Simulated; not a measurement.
`BN[SiH2]C=C` + `CB(N)B(O)Cl` → `C=C[SiH2]B(O)Cl` + `BNB(C)N`  (redistribution)

Gas-phase electronic energies from the program, PBE0-D4/def2-TZVP geometries. CBS: MP2 limit from def2 TZ/QZ plus the TZ coupled-cluster correction, frozen cores. DFT in def2-TZVPP. One conformer a species, not always the lowest.

**Question.** Is it downhill or uphill in electronic energy at CCSD(T)/CBS, and by how much? (An estimate is asked.)

**Answer.** The calculation gave: Downhill: ΔE = -0.19 eV.

**Question.** What do these levels give: r2SCAN-D4, PBE0-D4, CCSD/def2-TZVPP, MP2/def2-QZVPP, SCS-MP2/def2-QZVPP, CCSD/CBS(def2)? (Best estimate.)

**Answer.** The program gave: r2SCAN-D4 -0.25, PBE0-D4 -0.28, CCSD/def2-TZVPP -0.19, MP2/def2-QZVPP -0.17, SCS-MP2/def2-QZVPP -0.15, CCSD/CBS(def2) -0.18 eV.

Largest T1 diagnostic among the species: 0.013.

Wall-clock times of runs on species here: CCSD(T)/def2-TZVPP single point (4 runs), 3.4 to 6.2 min each. They ran on 4 threads of Arm Neoverse V1 (where recorded). Some shared hosts; development build.
